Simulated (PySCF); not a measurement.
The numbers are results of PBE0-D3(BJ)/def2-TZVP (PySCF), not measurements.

```python
import json, numpy as np
from pyscf import gto, dft
from fastk import lowrank_exchange
atoms = """
C      0.551783     0.160167     0.722249
Si    -0.463773    -0.134618    -0.607045
H      1.186264     1.036841     0.779952
H      0.606821    -0.516362     1.567075
H     -1.333666    -1.326259    -0.697210
H     -0.547427     0.780230    -1.765020
"""
def scf(charge, spin, dm0=None):
    mol = gto.M(atom=atoms, basis='def2-tzvp', ecp={}, charge=charge, spin=spin, verbose=4, max_memory=5040)
    mf = dft.KS(mol, xc='pbe0').density_fit(auxbasis="def2-universal-jkfit")
    mf.disp = 'd3bj'
    mf.grids.level = 3
    mf.conv_tol = 1e-8
    mf.max_cycle = 60
    mf.kernel(dm0)
    if not mf.converged:
        mf = mf.newton().run(mf.mo_coeff, mf.mo_occ).undo_soscf()
    return mf
mf = scf(0, 0)
lowrank_exchange(mf)  # same exchange matrices as the stock routine, built faster for response steps
e, occ = np.ravel(mf.mo_energy), np.ravel(mf.mo_occ)
ev = 27.211386245988
occupied, empty = np.sort(e[occ > 0]) * ev, np.sort(e[occ == 0]) * ev
print("highest occupied levels (eV):", np.round(occupied[-6:], 3))
print("lowest empty levels (eV):", np.round(empty[:6], 3))
res = dict(converged=bool(mf.converged), energy=mf.e_tot, dispersion=float(mf.get_dispersion()) if mf.do_disp() else 0.0, nlc=bool(mf.do_nlc()), nao=mf.mol.nao, cycles=mf.cycles,
           occupied=occupied[-8:].tolist(), empty=empty[:8].tolist(), dipole=mf.dip_moment().tolist(), s2=float(mf.spin_square()[0]),
           mulliken=mf.mulliken_pop(verbose=3)[1].tolist(), meta_lowdin=mf.mulliken_meta(verbose=3)[1].tolist())
mf.grids = dft.gen_grid.Grids(mf.mol).set(level=1).build()  # coarser grid for the response steps
for singlet, n in ((True, 6), (False, 3)):
    td = mf.TDA(); td.singlet = singlet; td.nstates = n; td.conv_tol = 1e-4; td.kernel(); td.analyze(verbose=3)
    res["singlets" if singlet else "triplets"] = dict(e=(td.e * ev).tolist(), converged=np.ravel(td.converged).tolist(), f=td.oscillator_strength().tolist() if singlet else None)
dm = mf.make_rdm1()
res["vertical"] = []
for charge, spin in [(1, 1)]:
    ion = scf(charge, spin, np.array([dm / 2, dm / 2]) if dm.ndim == 2 else dm.sum(0))
    res["vertical"].append(dict(charge=charge, spin=spin, energy=ion.e_tot, converged=bool(ion.converged), s2=float(ion.spin_square()[0]), homo=float(np.ravel(ion.mo_energy)[np.ravel(ion.mo_occ) > 0].max() * ev)))
json.dump(res, open("result.json", "w"))
```

Output (fastk is a local helper that only speeds up exchange builds; the second block of atomic charges is the meta-Löwdin one):

```
nuclear repulsion = 51.4941871380765
number of shells = 40
number of NR pGTOs = 141
number of NR cGTOs = 92
basis = def2-tzvp
ecp = {}

******** <class 'pyscf.df.df_jk.DFRKS'> ********
method = DFRKS
initial guess = minao
damping factor = 0
level_shift factor = 0
DIIS = <class 'pyscf.scf.diis.CDIIS'>
diis_start_cycle = 1
diis_space = 8
diis_damp = 0
SCF conv_tol = 1e-08
SCF conv_tol_grad = None
SCF max_cycles = 60
direct_scf = False
XC library pyscf.dft.libxc version 7.1.2
    S. Lehtola, C. Steigemann, M. J. T. Oliveira, and M. A. L. Marques,  SoftwareX 7, 1–5 (2018)
XC functionals = pbe0
    C. Adamo and V. Barone,  J. Chem. Phys. 110, 6158 (1999)
    M. Ernzerhof and G. E. Scuseria,  J. Chem. Phys. 110, 5029 (1999)
radial grids:
    Treutler-Ahlrichs [JCP 102, 346 (1995); DOI:10.1063/1.469408] (M4) radial grids

becke partition: Becke, JCP 88, 2547 (1988); DOI:10.1063/1.454033
grids dens level: 3
symmetrized grids: False
small_rho_cutoff = 0
Initial guess from minao.
tot grids = 72536
******** <class 'pyscf.df.df.DF'> ********
auxbasis = def2-universal-jkfit
Calc dispersion correction with DFTD3.
Parameters: xc=pbe0, version=d3bj, atm=False
init E= -329.708433142347
  HOMO = -0.274871800185  LUMO = -0.0913224779456421  gap/eV = 4.99463
cycle= 1 E= -329.72621901996  delta_E= -0.0178  |g|= 0.455  |ddm|= 1.73
  HOMO = -0.185167347512913  LUMO = -0.00526396020931585  gap/eV = 4.89542
cycle= 2 E= -329.546661623841  delta_E= 0.18  |g|= 0.835  |ddm|= 0.912
  HOMO = -0.240584408143224  LUMO = -0.0442008644033471  gap/eV = 5.34387
cycle= 3 E= -329.786454579576  delta_E= -0.24  |g|= 0.0513  |ddm|= 0.68
  HOMO = -0.244346658645089  LUMO = -0.0479035230413736  gap/eV = 5.34549
cycle= 4 E= -329.787518833617  delta_E= -0.00106  |g|= 0.0193  |ddm|= 0.0709
  HOMO = -0.242539940138236  LUMO = -0.0449358156871007  gap/eV = 5.37708
cycle= 5 E= -329.787653072507  delta_E= -0.000134  |g|= 0.00456  |ddm|= 0.0212
  HOMO = -0.243229280052944  LUMO = -0.0451309757991147  gap/eV = 5.39053
cycle= 6 E= -329.787658712511  delta_E= -5.64e-06  |g|= 0.000872  |ddm|= 0.00327
  HOMO = -0.243261698925203  LUMO = -0.0451334438858737  gap/eV = 5.39134
cycle= 7 E= -329.787658927138  delta_E= -2.15e-07  |g|= 0.000192  |ddm|= 0.000708
  HOMO = -0.243263569378438  LUMO = -0.0451389562002049  gap/eV = 5.39125
cycle= 8 E= -329.787658937341  delta_E= -1.02e-08  |g|= 4.52e-05  |ddm|= 0.000119
  HOMO = -0.243265820212908  LUMO = -0.0451395747217731  gap/eV = 5.39129
cycle= 9 E= -329.787658938011  delta_E= -6.7e-10  |g|= 2.11e-06  |ddm|= 4.17e-05
  HOMO = -0.243266369766989  LUMO = -0.0451399071263303  gap/eV = 5.39130
Extra cycle  E= -329.787658938008  delta_E= 2.39e-12  |g|= 3.41e-06  |ddm|= 4.08e-06
converged SCF energy = -329.787658938008
highest occupied levels (eV): [-18.849 -14.273 -11.834 -10.123 -10.002  -6.62 ]
lowest empty levels (eV): [-1.228  0.95   1.125  2.192  3.115  3.207]
Calc dispersion correction with DFTD3.
Parameters: xc=pbe0, version=d3bj, atm=False
Dipole moment(X, Y, Z, Debye): -0.44982, -0.13057, -0.58878
 ** Mulliken atomic charges  **
charge of    0C =     -0.46341
charge of    1Si =      0.15466
charge of    2H =      0.14866
charge of    3H =      0.14865
charge of    4H =      0.00572
charge of    5H =      0.00572
 ** Mulliken atomic charges  **
charge of    0C =     -0.60341
charge of    1Si =      0.44375
charge of    2H =      0.14763
charge of    3H =      0.14763
charge of    4H =     -0.06780
charge of    5H =     -0.06780
tot grids = 21480

******** <class 'pyscf.tdscf.rks.TDA'> for <class 'pyscf.df.df_jk.DFRKS'> ********
nstates = 6 singlet
deg_eia_thresh = 1.000e-03
wfnsym = None
conv_tol = 0.0001
eigh lindep = 1e-12
eigh level_shift = 0
eigh max_cycle = 100

Excitation energies (eV)
[5.60150994 6.27593819 6.42804791 7.00627304 7.0761183  7.28305497]

** Singlet excitation energies and oscillator strengths **
Excited State   1:      5.60151 eV    221.34 nm  f=0.3469
Excited State   2:      6.27594 eV    197.55 nm  f=0.0223
Excited State   3:      6.42805 eV    192.88 nm  f=0.0509
Excited State   4:      7.00627 eV    176.96 nm  f=0.0000
Excited State   5:      7.07612 eV    175.21 nm  f=0.0094
Excited State   6:      7.28305 eV    170.24 nm  f=0.0000

******** <class 'pyscf.tdscf.rks.TDA'> for <class 'pyscf.df.df_jk.DFRKS'> ********
nstates = 3 triplet
deg_eia_thresh = 1.000e-03
wfnsym = None
conv_tol = 0.0001
eigh lindep = 1e-12
eigh level_shift = 0
eigh max_cycle = 100

Excitation energies (eV)
[2.57613151 5.31611124 6.0730741 ]

** Triplet excitation energies and oscillator strengths **
Excited State   1:      2.57613 eV    481.28 nm  f=0.0000
Excited State   2:      5.31611 eV    233.22 nm  f=0.0000
Excited State   3:      6.07307 eV    204.15 nm  f=0.0000

nuclear repulsion = 51.4941871380765
number of shells = 40
number of NR pGTOs = 141
number of NR cGTOs = 92
basis = def2-tzvp
ecp = {}

******** <class 'pyscf.df.df_jk.DFUKS'> ********
method = DFUKS
initial guess = minao
damping factor = 0
level_shift factor = 0
DIIS = <class 'pyscf.scf.diis.CDIIS'>
diis_start_cycle = 1
diis_space = 8
diis_damp = 0
SCF conv_tol = 1e-08
SCF conv_tol_grad = None
SCF max_cycles = 60
direct_scf = False
number electrons alpha = 12  beta = 11
XC library pyscf.dft.libxc version 7.1.2
    S. Lehtola, C. Steigemann, M. J. T. Oliveira, and M. A. L. Marques,  SoftwareX 7, 1–5 (2018)
XC functionals = pbe0
    C. Adamo and V. Barone,  J. Chem. Phys. 110, 6158 (1999)
    M. Ernzerhof and G. E. Scuseria,  J. Chem. Phys. 110, 5029 (1999)
radial grids:
    Treutler-Ahlrichs [JCP 102, 346 (1995); DOI:10.1063/1.469408] (M4) radial grids

becke partition: Becke, JCP 88, 2547 (1988); DOI:10.1063/1.454033
grids dens level: 3
symmetrized grids: False
small_rho_cutoff = 0
tot grids = 72536
******** <class 'pyscf.df.df.DF'> ********
auxbasis = def2-universal-jkfit
Calc dispersion correction with DFTD3.
Parameters: xc=pbe0, version=d3bj, atm=False
init E= -329.787658938008
  alpha nocc = 12  HOMO = -0.243265650640694  LUMO = -0.0451396580061143
  beta  nocc = 11  HOMO = -0.367554135769274  LUMO = -0.243265650640684

WARN: HOMO -0.243265650640694 >= LUMO -0.243265650640684

cycle= 1 E= -329.42072289614  delta_E= 0.367  |g|= 0.231  |ddm|= 0.375
  alpha nocc = 12  HOMO = -0.619500454920544  LUMO = -0.308739057984788
  beta  nocc = 11  HOMO = -0.616342290860072  LUMO = -0.498515458971962
  HOMO = -0.61634229086  LUMO = -0.498515458972  gap/eV = 3.20623
cycle= 2 E= -329.428609431269  delta_E= -0.00789  |g|= 0.264  |ddm|= 0.414
  alpha nocc = 12  HOMO = -0.563871166049331  LUMO = -0.269848996068831
  beta  nocc = 11  HOMO = -0.611896699864687  LUMO = -0.417114103948155
  HOMO = -0.563871166049  LUMO = -0.417114103948  gap/eV = 3.99346
cycle= 3 E= -329.465607299154  delta_E= -0.037  |g|= 0.0234  |ddm|= 0.164
  alpha nocc = 12  HOMO = -0.556025197917943  LUMO = -0.258073326182558
  beta  nocc = 11  HOMO = -0.602224326275319  LUMO = -0.401864036406071
  HOMO = -0.556025197918  LUMO = -0.401864036406  gap/eV = 4.19494
cycle= 4 E= -329.465975805315  delta_E= -0.000369  |g|= 0.0147  |ddm|= 0.0373
  alpha nocc = 12  HOMO = -0.555616268398794  LUMO = -0.257165584659102
  beta  nocc = 11  HOMO = -0.603128434363015  LUMO = -0.400127752447155
  HOMO = -0.555616268399  LUMO = -0.400127752447  gap/eV = 4.23106
cycle= 5 E= -329.466088423965  delta_E= -0.000113  |g|= 0.00219  |ddm|= 0.0132
  alpha nocc = 12  HOMO = -0.556257771626008  LUMO = -0.257121203965408
  beta  nocc = 11  HOMO = -0.603523466317338  LUMO = -0.399916150139315
  HOMO = -0.556257771626  LUMO = -0.399916150139  gap/eV = 4.25427
cycle= 6 E= -329.466097184238  delta_E= -8.76e-06  |g|= 0.000606  |ddm|= 0.00443
  alpha nocc = 12  HOMO = -0.556265342433477  LUMO = -0.257070051255365
  beta  nocc = 11  HOMO = -0.603598819285747  LUMO = -0.399848981849342
  HOMO = -0.556265342433  LUMO = -0.399848981849  gap/eV = 4.25631
cycle= 7 E= -329.466097881205  delta_E= -6.97e-07  |g|= 0.000193  |ddm|= 0.00129
  alpha nocc = 12  HOMO = -0.556249296266955  LUMO = -0.257062526190765
  beta  nocc = 11  HOMO = -0.603590529593781  LUMO = -0.399846021051872
  HOMO = -0.556249296267  LUMO = -0.399846021052  gap/eV = 4.25595
cycle= 8 E= -329.466097928485  delta_E= -4.73e-08  |g|= 2.99e-05  |ddm|= 0.000379
  alpha nocc = 12  HOMO = -0.556246096519931  LUMO = -0.257062333412971
  beta  nocc = 11  HOMO = -0.603590624932515  LUMO = -0.399844715846804
  HOMO = -0.55624609652  LUMO = -0.399844715847  gap/eV = 4.25590
cycle= 9 E= -329.466097929591  delta_E= -1.11e-09  |g|= 6.69e-06  |ddm|= 5.29e-05
  alpha nocc = 12  HOMO = -0.556247284720214  LUMO = -0.257062301657509
  beta  nocc = 11  HOMO = -0.60358929196595  LUMO = -0.399845336399736
  HOMO = -0.55624728472  LUMO = -0.3998453364  gap/eV = 4.25591
Extra cycle  E= -329.466097929634  delta_E= -4.32e-11  |g|= 3.61e-06  |ddm|= 1.05e-05
converged SCF energy = -329.466097929634  <S^2> = 0.75330812  2S+1 = 2.0033054
```

Cost: around 19 core-seconds (rough).
